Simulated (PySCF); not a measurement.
H₆BNO₂ (SMILES N.OBO), singlet, at the geometry of the source list; LC-WPBE/6-31G, TDDFT run with PySCF.

Input for PySCF:
```python
from pyscf import gto, scf, dft, tdscf

mol = gto.M(
    atom='''
B    -0.334000   -0.163500    0.492200
H     0.063600   -1.186200    0.987900
O    -0.075800    1.037500    1.200200
H    -0.050300    0.905200    2.142600
O    -1.574300   -0.213400   -0.172100
H    -1.860200   -1.105800   -0.356700
N     0.821800    0.108600   -0.895800
H     1.461600   -0.647700   -1.100900
H     1.315800    0.944300   -0.606400
H     0.231600    0.321000   -1.691200
''',
    basis='6-31g',
    charge=0,
    spin=0,
    verbose=4,
)

mf = dft.RKS(mol)
mf.xc = 'lc_wpbe'
mf.kernel()
td = mf.TDDFT()
td.nstates = 5
td.kernel()
td.analyze()
```

Task: Write the output that PySCF gives for this input, abridged.

Result: 
```
PySCF version 2.14.0

[INPUT] verbose = 4
[INPUT] num. atoms = 10
[INPUT] num. electrons = 34
[INPUT] charge = 0
[INPUT] spin (= nelec alpha-beta = 2S) = 0
[INPUT] symmetry False subgroup None
[INPUT] Mole.unit = angstrom
[INPUT] Symbol           X                Y                Z      unit          X                Y                Z       unit  Magmom
[INPUT]  1 B     -0.334000000000  -0.163500000000   0.492200000000 AA   -0.631168525605  -0.308970221366   0.930123198511 Bohr   0.0
[INPUT]  2 H      0.063600000000  -1.186200000000   0.987900000000 AA    0.120186581522  -2.241593128959   1.866860438458 Bohr   0.0
[INPUT]  3 O     -0.075800000000   1.037500000000   1.200200000000 AA   -0.143241240242   1.960590854236   2.268049294703 Bohr   0.0
[INPUT]  4 H     -0.050300000000   0.905200000000   2.142600000000 AA   -0.095053224066   1.710580087956   4.048927194493 Bohr   0.0
[INPUT]  5 O     -1.574300000000  -0.213400000000  -0.172100000000 AA   -2.974995837903  -0.403267554982  -0.325221866038 Bohr   0.0
[INPUT]  6 H     -1.860200000000  -1.105800000000  -0.356700000000 AA   -3.515268536916  -2.089659148544  -0.674065308632 Bohr   0.0
[INPUT]  7 N      0.821800000000   0.108600000000  -0.895800000000 AA    1.552976929168   0.205224257128  -1.692816662385 Bohr   0.0
[INPUT]  8 H      1.461600000000  -0.647700000000  -1.100900000000 AA    2.762023703664  -1.223975610881  -2.080399490534 Bohr   0.0
[INPUT]  9 H      1.315800000000   0.944300000000  -0.606400000000 AA    2.486501634703   1.784468379427  -1.145929921936 Bohr   0.0
[INPUT] 10 H      0.231600000000   0.321000000000  -1.691200000000 AA    0.437660570449   0.606602085985  -3.195904821864 Bohr   0.0

nuclear repulsion = 128.644591285034
number of shells = 32
number of NR pGTOs = 112
number of NR cGTOs = 48
basis = 6-31g
ecp = {}

******** <class 'pyscf.dft.rks.RKS'> ********
method = RKS
initial guess = minao
damping factor = 0
level_shift factor = 0
DIIS = <class 'pyscf.scf.diis.CDIIS'>
diis_start_cycle = 1
diis_space = 8
diis_damp = 0
SCF conv_tol = 1e-09
SCF conv_tol_grad = None
SCF max_cycles = 50
direct_scf = True
direct_scf_tol = 1e-13
XC library pyscf.dft.libxc version 7.1.2
    S. Lehtola, C. Steigemann, M. J. T. Oliveira, and M. A. L. Marques,  SoftwareX 7, 1–5 (2018)
XC functionals = lc_wpbe
    O. A. Vydrov and G. E. Scuseria,  J. Chem. Phys. 125, 234109 (2006)
radial grids:
    Treutler-Ahlrichs [JCP 102, 346 (1995); DOI:10.1063/1.469408] (M4) radial grids

becke partition: Becke, JCP 88, 2547 (1988); DOI:10.1063/1.454033
pruning grids: <function nwchem_prune>
grids dens level: 3
symmetrized grids: False
atomic radii adjust function: <function treutler_atomic_radii_adjust>
small_rho_cutoff = 0
Set gradient conv threshold to 3.16228e-05
Initial guess from minao.
tot grids = 114960
init E= -233.852655805997
  HOMO = -0.350466140143846  LUMO = 0.0865472255809785  gap/eV = 11.89174
cycle= 1 E= -233.360348924348  delta_E= 0.492  |g|= 0.906  |ddm|= 2.58
  HOMO = -0.201408176385217  LUMO = 0.15336031176596  gap/eV = 9.65374
cycle= 2 E= -233.388138800003  delta_E= -0.0278  |g|= 0.902  |ddm|= 1.42
  HOMO = -0.353144982993144  LUMO = 0.157255907202739  gap/eV = 13.88872
cycle= 3 E= -233.531458351479  delta_E= -0.143  |g|= 0.036  |ddm|= 0.66
  HOMO = -0.356566939871323  LUMO = 0.160598895257281  gap/eV = 14.07280
cycle= 4 E= -233.531893060391  delta_E= -0.000435  |g|= 0.0195  |ddm|= 0.0606
  HOMO = -0.355557488718825  LUMO = 0.162764327130761  gap/eV = 14.10426
cycle= 5 E= -233.53197631963  delta_E= -8.33e-05  |g|= 0.00406  |ddm|= 0.017
  HOMO = -0.355296728043196  LUMO = 0.162474253259825  gap/eV = 14.08927
cycle= 6 E= -233.531981204996  delta_E= -4.89e-06  |g|= 0.000917  |ddm|= 0.00568
  HOMO = -0.355407100771055  LUMO = 0.162411907028394  gap/eV = 14.09057
cycle= 7 E= -233.531981427352  delta_E= -2.22e-07  |g|= 0.000432  |ddm|= 0.0015
  HOMO = -0.355426648118523  LUMO = 0.162413561685435  gap/eV = 14.09115
cycle= 8 E= -233.53198149099  delta_E= -6.36e-08  |g|= 0.000104  |ddm|= 0.000502
  HOMO = -0.355417203699268  LUMO = 0.162412932856777  gap/eV = 14.09088
cycle= 9 E= -233.531981474158  delta_E= 1.68e-08  |g|= 1.35e-05  |ddm|= 0.000212
  HOMO = -0.355417794622188  LUMO = 0.162413721391974  gap/eV = 14.09091
cycle= 10 E= -233.531981474348  delta_E= -1.89e-10  |g|= 2.09e-06  |ddm|= 6.4e-05
  HOMO = -0.355417850488349  LUMO = 0.162413810201043  gap/eV = 14.09092
Extra cycle  E= -233.531981474351  delta_E= -3.13e-12  |g|= 8.32e-07  |ddm|= 6.85e-06
converged SCF energy = -233.531981474351

******** <class 'pyscf.tdscf.rks.TDDFT'> for <class 'pyscf.dft.rks.RKS'> ********
nstates = 5 singlet
deg_eia_thresh = 1.000e-03
wfnsym = None
conv_tol = 1e-05
eigh lindep = 1e-12
eigh level_shift = 0
eigh max_cycle = 100

Excitation energies (eV)
[8.66857462 8.89655649 9.27745659 9.50396313 9.72200501]

** Singlet excitation energies and oscillator strengths **
Excited State   1:      8.66857 eV    143.03 nm  f=0.0219
      15 -> 21        0.10872
      16 -> 18        0.22410
      16 -> 19       -0.14270
      16 -> 20        0.13325
      16 -> 21        0.17697
      17 -> 18       -0.46481
      17 -> 19        0.34808
Excited State   2:      8.89656 eV    139.36 nm  f=0.0408
      15 -> 18       -0.23929
      15 -> 19        0.16743
      15 -> 21        0.19393
      16 -> 18       -0.32507
      16 -> 19        0.23652
      17 -> 19        0.16516
      17 -> 20        0.20129
      17 -> 21        0.33749
Excited State   3:      9.27746 eV    133.64 nm  f=0.0349
      13 -> 18       -0.11025
      15 -> 18        0.36852
      16 -> 19        0.35218
      16 -> 21       -0.18708
      17 -> 18       -0.33277
      17 -> 19       -0.17950
Excited State   4:      9.50396 eV    130.46 nm  f=0.0090
      13 -> 18        0.10796
      14 -> 18       -0.14449
      14 -> 19        0.14377
      15 -> 18       -0.11044
      15 -> 19       -0.24839
      16 -> 18       -0.40447
      17 -> 18       -0.17405
      17 -> 19        0.12917
      17 -> 20       -0.14758
      17 -> 21       -0.31080
Excited State   5:      9.72201 eV    127.53 nm  f=0.0040
      14 -> 21       -0.13717
      15 -> 18        0.31551
      15 -> 19       -0.17442
      15 -> 21       -0.10892
      16 -> 19        0.13441
      16 -> 21        0.12612
      17 -> 18        0.27520
      17 -> 19        0.40741
      17 -> 23        0.17367

** Transition electric dipole moments (AU) **
state          X           Y           Z        Dip. S.      Osc.
  1        -0.1291     -0.0305      0.2922      0.1030      0.0219
  2         0.3544     -0.0093     -0.2481      0.1872      0.0408
  3        -0.2700     -0.1617      0.2336      0.1536      0.0349
  4         0.1449     -0.0164     -0.1316      0.0386      0.0090
  5         0.0642     -0.0950      0.0605      0.0168      0.0040

** Transition velocity dipole moments (imaginary part, AU) **
state          X           Y           Z        Dip. S.      Osc.
  1        -0.0302     -0.0288      0.1352      0.0200      0.0419
  2         0.1780     -0.0138     -0.1032      0.0425      0.0867
  3        -0.0815     -0.0798      0.0607      0.0167      0.0326
  4         0.0524     -0.0399     -0.0567      0.0076      0.0144
  5         0.0089     -0.0754      0.0579      0.0091      0.0170

** Transition magnetic dipole moments (imaginary part, AU) **
state          X           Y           Z
  1         0.2253     -0.6405      0.0942
  2        -0.3733     -0.1845      0.2075
  3        -0.0991      0.4565     -0.2042
  4         0.4230      0.2142     -0.4218
  5        -0.7296      0.0045     -0.6509
```
